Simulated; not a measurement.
Correlation energies from several functionals, in hartree. Species: Tc+ [Kr] 4d5 5s1; Th4+ [Rn]. Calculated with a radial shooting solver on a logarithmic mesh with Libxc functionals: non-relativistic Kohn-Sham, exchange-only PBE, spin-polarised, spherical densities, point nucleus. Every spin shell is full or empty, so the densities are truly spherical. Functionals are evaluated on that one density, not self-consistently.

functional      Tc+     Th4+
PW92        -3.8786  -9.2438
Chachiyo    -3.8215  -9.1487
PBE         -2.1150  -5.4526
LYP         -2.0299  -4.7580
P86         -2.3984  -6.1291
AM05        -3.6039  -8.7283
OP (B88)    -1.9606  -4.6802
TPSS        -2.1126  -5.4503
revTPSS     -2.1394  -5.4922
SCAN        -2.1166  -5.4763
r2SCAN      -2.1335  -5.4977
B95         -2.5549  -6.8350
Tao-Mo      -2.0325  -5.3371

Time and hardware: of two timed runs behind this, the shorter needed 0.15 s of wall time and the longer 0.21 s, on one thread (processor not recorded).
